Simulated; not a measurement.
Values are calculated unless marked as measured or tabulated.
The iridium ion Ir4+, configuration [Xe] 4f14 5d5 (the NIST ground configuration).

Level of theory: Dirac Kohn-Sham, LDA (Slater exchange, Perdew-Wang correlation), spin-unpolarised, spherical densities, point nucleus; open shells are shared between the two j in proportion to 2j + 1 (a radial shooting solver on a logarithmic mesh with Libxc functionals).

Energy parts (hartree):
part                       energy
total                 -17844.1537
kinetic                20336.8850
electron-nucleus      -44674.4226
Hartree                 6830.5737
exchange-correlation    -337.1897

Orbitals (lengths in bohr, moments of r in powers of bohr; r(max) is where P^2 peaks):
| orbital | occ. | eigenvalue (hartree) | <r> | <r^4> | <r^2> | r(max) |
|---|---|---|---|---|---|---|
| 1s1/2 | 2 | -2793.201 | 0.01744 | 4.818e-07 | 0.0004198 | 0.01082 |
| 2s1/2 | 2 | -489.7538 | 0.07299 | 0.00007093 | 0.006365 | 0.06253 |
| 2p1/2 | 2 | -469.3244 | 0.06019 | 0.00004237 | 0.004520 | 0.04621 |
| 2p3/2 | 4 | -409.5679 | 0.06850 | 0.00006398 | 0.005712 | 0.05337 |
| 3s1/2 | 2 | -115.8615 | 0.1901 | 0.002598 | 0.04144 | 0.1760 |
| 3p1/2 | 2 | -106.6978 | 0.1802 | 0.002275 | 0.03787 | 0.1644 |
| 3p3/2 | 4 | -93.61617 | 0.1955 | 0.003085 | 0.04436 | 0.1791 |
| 3d3/2 | 4 | -78.27769 | 0.1705 | 0.002063 | 0.03415 | 0.1397 |
| 3d5/2 | 6 | -75.44871 | 0.1752 | 0.002262 | 0.03592 | 0.1437 |
| 4s1/2 | 2 | -26.06213 | 0.4234 | 0.05953 | 0.2026 | 0.3978 |
| 4p1/2 | 2 | -22.19796 | 0.4268 | 0.06410 | 0.2075 | 0.3965 |
| 4p3/2 | 4 | -19.09458 | 0.4607 | 0.08669 | 0.2415 | 0.4270 |
| 4d3/2 | 4 | -12.75185 | 0.4720 | 0.1065 | 0.2581 | 0.4211 |
| 4d5/2 | 6 | -12.17573 | 0.4834 | 0.1169 | 0.2704 | 0.4306 |
| 5s1/2 | 2 | -5.32209 | 0.9719 | 1.625 | 1.059 | 0.8892 |
| 4f5/2 | 6 | -4.09663 | 0.5302 | 0.2505 | 0.3438 | 0.3919 |
| 5p1/2 | 2 | -4.09215 | 1.051 | 2.314 | 1.246 | 0.9427 |
| 4f7/2 | 8 | -3.98159 | 0.5378 | 0.2660 | 0.3539 | 0.3966 |
| 5p3/2 | 4 | -3.57239 | 1.143 | 3.234 | 1.473 | 1.022 |
| 5d3/2 | 2 | -1.89949 | 1.461 | 9.630 | 2.447 | 1.233 |
| 5d5/2 | 3 | -1.84064 | 1.499 | 10.65 | 2.575 | 1.266 |

The highest occupied level is 5d5/2 at -50.086 eV. The density falls to 0.001 e/bohr^3 at r = 3.17 bohr.

Run time: the calculation behind this took 0.17 s of wall time on one thread (processor not recorded).
